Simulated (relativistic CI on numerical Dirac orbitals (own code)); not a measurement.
# One change at a time: Ac¹⁶⁺

Base calculation: Dirac-Coulomb-Breit CI, orbitals from a KLI potential per configuration, QED by a radiative potential, unscaled Slater integrals.

Configurations in the expansion (outside the closed core [Kr] 4d10 4f14): 5s²5p⁶5d⁵, 5s²5p⁶5d⁴5f, 5s²5p⁵5d⁶, 5s²5p⁶5d⁴6s, 5s²5p⁶5d⁴5g, 5s²5p⁶5d⁴6p, 5s5p⁶5d⁶, 5s²5p⁵5d⁵5f, 5s²5p⁶5d³5f6s, 5s²5p⁶5d³6s6p, 5s²5p⁶5d⁴6d, 5s²5p⁵5d⁵5g, 5s5p⁶5d⁵5f, 5s²5p⁶5d⁴7s, 5s²5p⁶5d³6s², 5s²5p⁶5d²5f6s², 5s²5p⁶5d²5g6s², 5s²5p⁶5d²6s²6p, 5s²5p⁶5d³6p², 5s²5p⁶5d²5f6p², 5s²5p⁶5d²6s6p², 5s²5p⁶5d²5g6p², 5s²5p⁶5d²6p³, 5p⁶5d⁷, 5p⁵5d⁸. Double excitations out of closed p, d and f shells are left out; levels of such configurations are missing from the list, as are those of other unlisted configurations, and high levels can miss mixing partners. These lack a partner that the ground configuration has and come out too high: 5s²5p⁵5d⁵5f, 5s²5p⁵5d⁵5g.

Variants: (1) only the first configuration. Shifts of the energy above 5s²5p⁶5d⁵ ⁴P5/2, in cm⁻¹, for the lowest level and the first level of each name with at least 55 % of one term (blank where a level changes its place among those of its configuration and J or its character, or is not in the variant):

| Level | Base | Δ(1) |
| --- | --- | --- |
| 5s²5p⁶5d⁵ ⁴P5/2 | 0 | 0 |
| 5s²5p⁶5d⁵ ⁴D1/2 | 120813 | +1472 |
| 5s²5p⁶5d⁵ ²I13/2 | 121728 | +4113 |
| 5s²5p⁶5d⁵ ²G7/2 | 140525 | +3214 |
| 5s²5p⁶5d⁵ ⁴F5/2 | 144819 | +74 |
| 5s²5p⁶5d⁵ ²G9/2 | 168440 | +1997 |
| 5s²5p⁶5d⁵ ²H11/2 | 189804 | +1507 |
| 5s²5p⁶5d⁵ ²P3/2 | 197575 | +1549 |
| 5s²5p⁶5d⁵ ²P1/2 | 232449 | +2256 |
| 5s²5p⁶5d⁴6s ⁶D3/2 | 700841 |  |
| 5s²5p⁶5d⁴6s ⁶D5/2 | 720298 |  |
| 5s²5p⁵5d⁶ ⁶F°11/2 | 751648 |  |
| 5s²5p⁶5d⁴6s ⁴H11/2 | 781468 |  |
| 5s²5p⁶5d⁴6s ⁴H13/2 | 788491 |  |

At this charge energies of transitions that change n are usually good to better than 1 %, and those within a shell (Δn = 0) to a few per cent. Terms inside the open d or f shell come out 10 to 20 % too wide with unscaled integrals.

Ionisation energy from the two ground configurations alone: base 355.375 eV. The NIST ASD value (theoretical) is 355 eV.

LS names give the leading component of a level, which can be under half, so a name can repeat, a term be missing and a line seem to break the LS rules.

Cost: of two timed runs behind this, the shorter took 0.13 s of wall time and the longer 20 s, on one thread of Arm Neoverse V1. The hosts were shared with other jobs, which can slow a run.
